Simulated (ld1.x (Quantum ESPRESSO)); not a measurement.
polonium, ultrasoft: configuration errors across variants

* Element: Po
* Generator: ld1.x (Quantum ESPRESSO) 7.5
* Type: ultrasoft
* Functional: PBE
* Relativity: scalar-relativistic
* Frozen core: [Kr] 4d10 4f14 5s2
* Valence charge: 22
* Reference configuration: 5p6 5d10 6s2 6p4
* Partial waves: 6s (bound): rcut 1.35, rcutus 1.85 bohr; 6s channel at -0.6 Ry: rcut 1.35, rcutus 1.85 bohr; 5p (bound): rcut 1.20, rcutus 1.35 bohr; 6p (bound): rcut 1.20, rcutus 1.35 bohr; 5d (bound): rcut 0.95, rcutus 1.05 bohr; 5d channel at -1.85 Ry: rcut 0.95, rcutus 1.05 bohr
* Local potential: all-electron potential smoothed inside 0.95 bohr (lloc = -1)
* Core correction: none
* Augmentation charge: PSQ, radius 0.75 bohr

All-electron excitation energies from the reference (eV): (1) 5p6 5d10 6s2 6p3 9.209; (2) 5p6 5d10 6s2 6p2 26.204; (3) 5p6 5d10 6s2 6p1 51.713; (4) 5p6 5d9 6s2 6p5 29.352; (5) 5p6 5d10 6s2 6p0 86.311; (6) 5p5 5d10 6s2 6p4 113.779; (7) 5p6 5d10 6s2 6p3.5 3.686.

The overlap operator is not positive definite (basis up to 400 Ry) in “local potential all-electron potential smoothed inside 0.76 bohr (lloc = -1)”. Such files are unfit for use, however small their errors in these radial tests.

3 further variants failed, have other tests or too few solved ones, and are left out.

A true bound ghost makes a file unfit for plane-wave use even where its test errors are small: the radial tests pick states by their node count and pass the ghost by.

Errors AE − PS in meV (a dash: test not solved or not reliable):

```tsv
change	(1)	(2)	(3)	(4)	(5)	(6)	(7)	bound ghosts
base	+15	+41	+70	-20	+77	-27	+6.3	s
core correction a·sin(br)/r model core inside 0.72 bohr	-3.8	-12	-27	-15	-50	-135	-1.4	s
local potential all-electron potential smoothed inside 0.76 bohr (lloc = -1)	+28	+80	+26	+76	-35	-117	+11	s (p not tested, overlap not positive)
type PAW; local potential all-electron potential smoothed inside 0.85 bohr (lloc = -1); core correction a·sin(br)/r model core, default radius (ld1.x builds one for every PAW set, though the input has nlcc=.false.); augmentation PSQ, radius 1.00 bohr	-3.6	-11	-23	-16	-41	-151	-1.4	s
```

Give the same row for: local potential all-electron potential smoothed inside 1.65 bohr (lloc = -1).

+18, +45, +70, -17, +70, -57, +7.4; bound ghosts: s.

Cost: 5 timed runs behind this took 2.4 to 2.5 s of wall time each (median 2.4 s), on one thread (processor not recorded).
